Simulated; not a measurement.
## Nudged elastic band run: H6OW

The input (input.yaml):

```yaml
crystal:
  periodic: [false, false, false]
  atoms:
    - { symbol: W, position_ang: [0.166462, 0.01416, 0.277187] }
    - { symbol: O, position_ang: [0.665809, -0.171887, 2.037685] }
    - { symbol: H, position_ang: [0.136788, -0.593386, 2.728802] }
    - { symbol: H, position_ang: [1.315801, 0.899893, -0.585616] }
    - { symbol: H, position_ang: [-0.301446, 1.605338, -0.079774] }
    - { symbol: H, position_ang: [-1.495397, 0.227827, 0.006433] }
    - { symbol: H, position_ang: [-0.599126, -1.341759, -0.399407] }
    - { symbol: H, position_ang: [1.139908, -0.921588, -0.748111] }
basis:
  gaussian: { orbitals: def2-mTZVP }
hamiltonian:
  xc: pbe0
neb:
  order_check: false
  images: 5
  f_tol: 0.05
  max_iterations: 60
  final_atoms:
    - { symbol: W, position_ang: [-0.33132092, -0.01082878, -0.35531187] }
    - { symbol: O, position_ang: [0.5224673, 0.36990422, 1.66043448] }
    - { symbol: H, position_ang: [0.38599061, -0.35040064, 2.28738787] }
    - { symbol: H, position_ang: [1.46690688, 0.566914, 1.65534109] }
    - { symbol: H, position_ang: [0.2939192, 1.56306756, -0.68094997] }
    - { symbol: H, position_ang: [-1.81358244, -0.13061389, 0.51696917] }
    - { symbol: H, position_ang: [0.81135495, -1.26077028, -0.09945126] }
    - { symbol: H, position_ang: [-0.3069366, -1.02867419, -1.74722051] }
  initial_path:
    images:
      - { positions_ang: [[0.166462, 0.01416, 0.277187], [0.665809, -0.171887, 2.037685], [0.136788, -0.593386, 2.728802], [1.315801, 0.899893, -0.585616], [-0.301446, 1.605338, -0.079774], [-1.495397, 0.227827, 0.006433], [-0.599126, -1.341759, -0.399407], [1.139908, -0.921588, -0.748111]] }
      - { positions_ang: [[0.11425832, -0.0002102, 0.18330225], [0.74692275, -0.07336253, 2.00224197], [0.09258913, -0.45563936, 2.57294386], [1.45585742, 0.63225513, -0.11478976], [-0.22344717, 1.63237105, -0.08778692], [-1.56617978, 0.115598, -0.01164349], [-0.37036685, -1.47595211, -0.23464524], [0.77916517, -0.65646199, -1.07242368]] }
      - { positions_ang: [[0.06205465, -0.0145804, 0.08941751], [0.82803651, 0.02516193, 1.96679894], [0.04839026, -0.31789271, 2.41708573], [1.59591384, 0.36461727, 0.35603648], [-0.14544835, 1.6594041, -0.09579984], [-1.63696256, 0.00336901, -0.02971998], [-0.14160769, -1.61014522, -0.06988348], [0.41842233, -0.39133598, -1.39673635]] }
      - { positions_ang: [[0.00985097, -0.02895059, -0.00446724], [0.90915026, 0.1236864, 1.93135592], [0.00419139, -0.18014607, 2.26122759], [1.73597027, 0.0969794, 0.82686272], [-0.06744952, 1.68643715, -0.10381276], [-1.70774533, -0.10885999, -0.04779647], [0.08715146, -1.74433833, 0.09487827], [0.0576795, -0.12620996, -1.72104903]] }
      - { positions_ang: [[-0.10387299, -0.02290999, -0.12141545], [0.78025594, 0.20575901, 1.84104877], [0.1314578, -0.23689759, 2.26994768], [1.64628247, 0.25362427, 1.10302218], [0.05300672, 1.64531395, -0.29619183], [-1.74302437, -0.11611129, 0.14045874], [0.32855262, -1.58314898, 0.03010176], [-0.0638592, -0.42703137, -1.72977286]] }
      - { positions_ang: [[-0.21759695, -0.01686938, -0.23836366], [0.65136162, 0.28783161, 1.75074163], [0.25872421, -0.29364912, 2.27866778], [1.55659468, 0.41026914, 1.37918163], [0.17346296, 1.60419076, -0.4885709], [-1.7783034, -0.12336259, 0.32871396], [0.56995379, -1.42195963, -0.03467475], [-0.1853979, -0.72785278, -1.73849669]] }
      - { positions_ang: [[-0.33132092, -0.01082878, -0.35531187], [0.5224673, 0.36990422, 1.66043448], [0.38599061, -0.35040064, 2.28738787], [1.46690688, 0.566914, 1.65534109], [0.2939192, 1.56306756, -0.68094997], [-1.81358244, -0.13061389, 0.51696917], [0.81135495, -1.26077028, -0.09945126], [-0.3069366, -1.02867419, -1.74722051]] }
```

Command:

```bash
$ dft run input.yaml --threads 1 --pin off --max-ram 2048MiB --backend cpu --events-out ev --progress --plain --runs-dir out
```

Output, in part (warnings, iteration lines, the closing report on the highest movable image, with atoms numbered from 0):

```
NEB end point (image 0): max|allowed force component| = 1.701e-2 eV/Å (the criterion of neb.relax_end_points is 1.000e-2)
NEB end point (image 6): max|allowed force component| = 2.320e-2 eV/Å (the criterion of neb.relax_end_points is 1.000e-2)
NEB iter   1: max|band force component| = 9.361e0 eV/Å  barrier→ = 7.9397 eV  barrier← = 5.0303 eV  Δτ_max = 0.1957 Å  (343 SCF iters)
NEB iter   2: max|band force component| = 3.298e0 eV/Å  barrier→ = 6.1335 eV  barrier← = 3.2240 eV  Δτ_max = 0.2000 Å  (222 SCF iters)
NEB iter   3: max|band force component| = 4.237e0 eV/Å  barrier→ = 5.1816 eV  barrier← = 2.2722 eV  Δτ_max = 0.1034 Å  (194 SCF iters)
NEB iter   4: max|band force component| = 1.937e0 eV/Å  barrier→ = 4.4787 eV  barrier← = 1.5693 eV  Δτ_max = 0.2000 Å  (191 SCF iters)
NEB iter   5: max|band force component| = 1.714e0 eV/Å  barrier→ = 3.5531 eV  barrier← = 0.6437 eV  Δτ_max = 0.2000 Å  (188 SCF iters)
NEB iter   6: max|band force component| = 1.072e0 eV/Å  barrier→ = 3.2318 eV  barrier← = 0.3223 eV  Δτ_max = 0.1995 Å  (177 SCF iters)
NEB iter   7: max|band force component| = 7.120e-1 eV/Å  barrier→ = 3.3047 eV  barrier← = 0.3953 eV  Δτ_max = 0.2000 Å  (179 SCF iters)
NEB iter   8: max|band force component| = 8.541e-1 eV/Å  barrier→ = 3.0081 eV  barrier← = 0.0987 eV  Δτ_max = 0.1004 Å  (178 SCF iters)
NEB iter   9: max|band force component| = 7.493e-1 eV/Å  barrier→ = 2.9716 eV  barrier← = 0.0621 eV  Δτ_max = 0.0993 Å  (175 SCF iters)
NEB iter  10: max|band force component| = 5.683e-1 eV/Å  barrier→ = 2.9414 eV  barrier← = 0.0319 eV  Δτ_max = 0.0996 Å  (173 SCF iters)
NEB iter  11: max|band force component| = 4.515e-1 eV/Å  barrier→ = 2.9333 eV  barrier← = 0.0239 eV  CI = image 4  Δτ_max = 0.1010 Å  (173 SCF iters)
NEB iter  12: max|band force component| = 5.145e-1 eV/Å  barrier→ = 2.9928 eV  barrier← = 0.0833 eV  CI = image 4  Δτ_max = 0.0504 Å  (175 SCF iters)
NEB iter  13: max|band force component| = 6.671e-1 eV/Å  barrier→ = 3.0285 eV  barrier← = 0.1191 eV  CI = image 4  Δτ_max = 0.0505 Å  (170 SCF iters)
NEB iter  14: max|band force component| = 7.997e-1 eV/Å  barrier→ = 3.0681 eV  barrier← = 0.1586 eV  CI = image 4  Δτ_max = 0.1019 Å  (169 SCF iters)
NEB iter  15: max|band force component| = 1.111e0 eV/Å  barrier→ = 3.1714 eV  barrier← = 0.2619 eV  CI = image 4  Δτ_max = 0.2000 Å  (173 SCF iters)
NEB iter  16: max|band force component| = 1.159e0 eV/Å  barrier→ = 3.3676 eV  barrier← = 0.4581 eV  CI = image 4  Δτ_max = 0.1973 Å  (179 SCF iters)
NEB iter  17: max|band force component| = 8.614e-1 eV/Å  barrier→ = 3.4434 eV  barrier← = 0.5340 eV  CI = image 4  Δτ_max = 0.1825 Å  (175 SCF iters)
NEB iter  18: max|band force component| = 1.053e0 eV/Å  barrier→ = 3.3437 eV  barrier← = 0.4342 eV  CI = image 4  Δτ_max = 0.0910 Å  (168 SCF iters)
NEB iter  19: max|band force component| = 1.046e0 eV/Å  barrier→ = 3.2997 eV  barrier← = 0.3902 eV  CI = image 4  Δτ_max = 0.1791 Å  (162 SCF iters)
NEB iter  20: max|band force component| = 7.595e-1 eV/Å  barrier→ = 3.3554 eV  barrier← = 0.4460 eV  CI = image 4  Δτ_max = 0.1326 Å  (161 SCF iters)
NEB iter  21: max|band force component| = 9.477e-1 eV/Å  barrier→ = 3.4045 eV  barrier← = 0.4950 eV  CI = image 4  Δτ_max = 0.2000 Å  (162 SCF iters)
NEB iter  22: max|band force component| = 4.478e-1 eV/Å  barrier→ = 3.5698 eV  barrier← = 0.6603 eV  CI = image 4  Δτ_max = 0.2000 Å  (166 SCF iters)
NEB iter  23: max|band force component| = 7.308e-1 eV/Å  barrier→ = 3.6099 eV  barrier← = 0.7004 eV  CI = image 4  Δτ_max = 0.0996 Å  (165 SCF iters)
NEB iter  24: max|band force component| = 3.168e-1 eV/Å  barrier→ = 3.5216 eV  barrier← = 0.6121 eV  CI = image 4  Δτ_max = 0.1009 Å  (156 SCF iters)
NEB iter  25: max|band force component| = 1.604e-1 eV/Å  barrier→ = 3.4692 eV  barrier← = 0.5597 eV  CI = image 4  Δτ_max = 0.2000 Å  (158 SCF iters)
NEB iter  26: max|band force component| = 4.232e-1 eV/Å  barrier→ = 3.3964 eV  barrier← = 0.4869 eV  CI = image 4  Δτ_max = 0.0998 Å  (159 SCF iters)
NEB iter  27: max|band force component| = 6.133e-1 eV/Å  barrier→ = 3.3524 eV  barrier← = 0.4430 eV  CI = image 4  Δτ_max = 0.1001 Å  (157 SCF iters)
NEB iter  28: max|band force component| = 6.864e-1 eV/Å  barrier→ = 3.3090 eV  barrier← = 0.3995 eV  CI = image 4  Δτ_max = 0.2000 Å  (156 SCF iters)
NEB iter  29: max|band force component| = 4.374e-1 eV/Å  barrier→ = 3.2460 eV  barrier← = 0.3366 eV  CI = image 4  Δτ_max = 0.1121 Å  (148 SCF iters)
NEB iter  30: max|band force component| = 4.223e-1 eV/Å  barrier→ = 3.2768 eV  barrier← = 0.3674 eV  CI = image 4  Δτ_max = 0.0822 Å  (162 SCF iters)
NEB iter  31: max|band force component| = 5.687e-1 eV/Å  barrier→ = 3.2821 eV  barrier← = 0.3726 eV  CI = image 4  Δτ_max = 0.0410 Å  (158 SCF iters)
NEB iter  32: max|band force component| = 3.811e-1 eV/Å  barrier→ = 3.2609 eV  barrier← = 0.3515 eV  CI = image 4  Δτ_max = 0.0410 Å  (153 SCF iters)
NEB iter  33: max|band force component| = 2.061e-1 eV/Å  barrier→ = 3.2497 eV  barrier← = 0.3403 eV  CI = image 4  Δτ_max = 0.0820 Å  (158 SCF iters)
NEB iter  34: max|band force component| = 1.164e-1 eV/Å  barrier→ = 3.2352 eV  barrier← = 0.3258 eV  CI = image 4  Δτ_max = 0.0818 Å  (160 SCF iters)
NEB iter  35: max|band force component| = 1.116e-1 eV/Å  barrier→ = 3.2222 eV  barrier← = 0.3128 eV  CI = image 4  Δτ_max = 0.0817 Å  (159 SCF iters)
NEB iter  36: max|band force component| = 1.210e-1 eV/Å  barrier→ = 3.2164 eV  barrier← = 0.3069 eV  CI = image 4  Δτ_max = 0.0314 Å  (162 SCF iters)
NEB iter  37: max|band force component| = 7.322e-2 eV/Å  barrier→ = 3.2166 eV  barrier← = 0.3072 eV  CI = image 4  Δτ_max = 0.0411 Å  (157 SCF iters)
NEB iter  38: max|band force component| = 8.755e-2 eV/Å  barrier→ = 3.2164 eV  barrier← = 0.3069 eV  CI = image 4  Δτ_max = 0.0205 Å  (158 SCF iters)
NEB iter  39: max|band force component| = 4.197e-2 eV/Å  barrier→ = 3.2159 eV  barrier← = 0.3065 eV  CI = image 4  Δτ_max = 0.0000 Å  (320 SCF iters)
Total energy: -3963.87253157 eV, -145.6696287259 hartree
Atom 0 at    -0.308856    -0.087039     0.140694 Å, force    -0.002800     0.005003    -0.048849 eV/Å
Atom 1 at     0.657577     0.107463     1.992123 Å, force     0.004645     0.000676    -0.007281 eV/Å
Atom 2 at     1.173178    -0.669778     2.264835 Å, force     0.005076    -0.007298    -0.004396 eV/Å
Atom 3 at     1.186423     0.680092     1.249659 Å, force     0.000450     0.011040     0.011904 eV/Å
Atom 4 at    -0.292774     1.162150    -0.985512 Å, force    -0.004771     0.002558     0.029537 eV/Å
Atom 5 at    -1.903083     0.521714     0.118981 Å, force    -0.009082     0.006904    -0.002674 eV/Å
Atom 6 at     0.007791    -1.726817    -0.219591 Å, force     0.004030     0.000379     0.012714 eV/Å
Atom 7 at     0.508544    -0.269188    -1.323991 Å, force     0.002453    -0.019263     0.009046 eV/Å
Dipole moment:     0.411962    -0.199285     0.720257 e Å
```

It converged. Neighbouring images differ by up to 2.5 eV, so the band resolves the path poorly. A vibrational analysis at the climbing image gives one clearly imaginary mode, 657i cm⁻¹: a first-order saddle point. The orbitals stay closed-shell, which can raise the energy where a bond breaks towards radicals; this wasn't checked here.

Final band (atoms are numbered from 1 in the order of the input):

```
image  path coordinate (Å)  energy (kcal/mol)  W1–H4 (Å)  O2–H4 (Å)
    0                 0.00                0.0       1.69       2.91
    1                 0.99                0.0       1.70       2.96
    2                 1.98                9.6       1.68       2.57
    3                 2.98               17.1       1.68       2.07
    4                 3.97               74.2       2.01       1.08
    5                 5.67               67.4       2.77       0.97
    6                 7.37               67.1       2.76       0.96
```

Run time: 11 min on 1 thread of Arm Neoverse V1, with other jobs on the host, peak memory 0.15 GiB.
